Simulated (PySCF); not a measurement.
Which level of theory gave which numbers?

Compound: C₄H₂AlF.
Numbering: `[CH:1]#[C:2][Al:3]([F:4])[C:5]#[CH:6]` (hydrogens: H7 on C1; H8 on C6)

The closed-shell ground state was solved 4 times with PySCF (density fitting, gas phase), always with PBE0, in these basis sets: STO-3G, aug-cc-pVDZ, def2-SVP and pcSseg-0. Geometry: PBE0-D3(BJ)/def2-SVP; no solvent, vibrations or thermal averaging.

```
row  total energy (Eh)  HOMO (eV)  LUMO (eV)  dipole (D)
  P          -495.1894      -8.31      -1.68        2.16
  Q          -495.4848      -8.41      -1.87        2.22
  R          -494.6545      -8.50      -1.67        2.37
  S          -489.1975      -5.42       2.76        0.08
```

Question: Which basis belongs to which row?

Answer: P = def2-SVP, Q = aug-cc-pVDZ, R = pcSseg-0, S = STO-3G. From the lowest total energy up: aug-cc-pVDZ (160 functions) 0 eV; def2-SVP (98 functions) +8.04 eV; pcSseg-0 (62 functions) +22.59 eV; STO-3G (36 functions) +171.09 eV.

Cost: 4 timed runs behind this (inputs of 8 atoms) took 1.9 to 10 s of wall time each, on one thread of Arm Neoverse V2. Among them: PBE0/STO-3G NMR shielding, 1.9 s; PBE0/aug-cc-pVDZ NMR shielding, 10 s. This isn't a like-for-like benchmark. The hosts were shared with other jobs.
